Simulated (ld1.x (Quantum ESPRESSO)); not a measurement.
# Pseudopotential generation for carbon (C): ultrasoft, PBE, scalar-relativistic.

The input file (ld1.x (Quantum ESPRESSO) 7.5):

```
&input
   title='C', zed=6., rel=1, dft='PBE', iswitch=3,
   config='[He] 2s2 2p2 3d-2',
   nld=3, rlderiv=3.60, eminld=-3.0, emaxld=5.0, deld=0.02
 /
 &inputp
   pseudotype=3, tm=.true., lloc=-2, rcloc=2.25,
   nlcc=.false.,
   which_augfun='PSQ', rmatch_augfun_nc=.true.,
   file_pseudopw='C.UPF', file_wfcaegen='ae.wfc', file_wfcncgen='nc.wfc', file_beta='beta', file_chi='chi', file_wfcusgen='us.wfc'
 /
6
2S  1  0   2.00   0.00  1.10  1.25  0.0
2S  1  0   0.00  -0.45  1.10  1.25  0.0
2P  2  1   2.00   0.00  2.75  3.20  0.0
2P  2  1   0.00   0.15  2.75  3.20  0.0
3D  3  2  -2.00  -0.10  2.60  3.30  0.0
3D  3  2  -2.00   1.55  2.60  3.30  0.0
 &test
   configts(1)='2s2 2p2'
 /
```

Command:

```bash
ld1.x < C.in > C.out
```

Output (shortened: banner, matrices, multipoles, cross overlaps and the repeated all-electron block are left out):

```
Program LD1 v.7.5
     --------------------------- All-electron run ----------------------------

     C
     scalar relativistic calculation

     atomic number is  6.00
     dft =PBE   lsd =0 sic =0 latt =0  beta=0.20 tr2=1.0E-14
     Exchange-correlation= PBE
                           (   1   4   3   4   0   0   0)
     mesh =1073 r(mesh) = 100.30751 a.u. xmin = -7.00 dx = 0.01250
     1 Ry =  13.60569312 eV, c = 137.03599908

     n l     nl                  e(Ry)          e(Ha)          e(eV)
     1 0     1S 1( 2.00)       -20.0931       -10.0465      -273.3801
     2 0     2S 1( 2.00)        -1.0107        -0.5053       -13.7509
     2 1     2P 1( 2.00)        -0.3885        -0.1942        -5.2856

     final scf error:  7.5E-15 reached in  29 iterations

     Etot =     -75.529949 Ry,     -37.764975 Ha,   -1027.637314 eV

     Ekin =      75.328024 Ry,      37.664012 Ha,    1024.889976 eV
     Encl =    -176.093472 Ry,     -88.046736 Ha,   -2395.873743 eV
     Eh   =      35.391585 Ry,      17.695793 Ha,     481.527051 eV
     Exc  =     -10.156087 Ry,      -5.078043 Ha,    -138.180598 eV

     normalization and overlap integrals

     s(1S/1S) =  1.000000  <r> =   0.2706  <r2> =    0.0993  r(max) =   0.1730
     s(2S/2S) =  1.000000  <r> =   1.5715  <r2> =    2.9912  r(max) =   1.2162
     s(2P/2P) =  1.000000  <r> =   1.7999  <r2> =    4.2589  r(max) =   1.2011

     ------------------------ End of All-electron run ------------------------

     --------------------- Generating US pseudopotential ---------------------

      Generating local potential from pseudized AE potential:
      Matching radius rcloc =   2.2500
      Enforcing V''(0)=0 (lloc=-2)

      Local pseudo, rcloc= 2.244 Estimated cut-off energy=     6.18 Ry
      Wfc-us  2S rcutus= 1.263  Estimated cut-off energy=    28.11 Ry
      Wfc-us  2S rcutus= 1.263  Estimated cut-off energy=    29.16 Ry
      Wfc-us  2P rcutus= 3.184  Estimated cut-off energy=     8.06 Ry
      Wfc-us  2P rcutus= 3.184  Estimated cut-off energy=    15.64 Ry
      Wfc-us  3D rcutus= 3.265  Estimated cut-off energy=     9.43 Ry
      Wfc-us  3D rcutus= 3.265  Estimated cut-off energy=    12.72 Ry

     Q pseudized with Bessel functions
     Expected ecutrho=     193.5108 due to l1=  0   l2=  2

     ------------------- End of pseudopotential generation -------------------

     Computing logarithmic derivative in   3.58590
     Computing logarithmic derivative in   3.58590
     Computing the partial wave expansion
     R is outside the sphere for l=    0 j= 0.00
     R is outside the sphere for l=    0 j= 0.00
     R is outside the sphere for l=    1 j= 0.00
     R is outside the sphere for l=    1 j= 0.00
     R is outside the sphere for l=    2 j= 0.00
     R is outside the sphere for l=    2 j= 0.00

     ---------------------- Testing the pseudopotential ----------------------

     C
     scalar relativistic calculation

     atomic number is  6.00   valence charge is  4.00
     dft =PBE   lsd =0 sic =0 latt =0  beta=0.20 tr2=1.0E-14
     mesh =1073 r(mesh) = 100.30751 xmin = -7.00 dx = 0.01250

     n l     nl             e AE (Ry)        e PS (Ry)    De AE-PS (Ry)
     1 0     2S   1( 2.00)       -1.01067       -1.01067        0.00000
     2 1     2P   1( 2.00)       -0.38849       -0.38849        0.00000

     eps = 2.6E-16  iter =  3

     Etot =     -75.529949 Ry,     -37.764975 Ha,   -1027.637314 eV
     Etotps =   -10.660291 Ry,      -5.330146 Ha,    -145.040648 eV

     Ekin =       2.920785 Ry,       1.460392 Ha,      39.739301 eV
     Encl =     -18.742183 Ry,      -9.371092 Ha,    -255.000392 eV
     Ehrt =       8.678910 Ry,       4.339455 Ha,     118.082589 eV
     Ecxc =      -2.798341 Ry,      -1.399171 Ha,     -38.073375 eV
     Epseu=      -0.719461 Ry,      -0.359731 Ha,      -9.788771 eV

     ---------------------- End of pseudopotential test ----------------------
```

The ghost test of this file was not conclusive. Its overlap operator is not positive definite in a basis up to 400 Ry (lowest eigenvalue s -1.05), so the file is unfit for use: the generalised eigenproblem breaks down once the basis is large enough, and its test numbers describe a broken file.

Generation and configuration tests took about 0.67 s on one core of a shared server CPU.
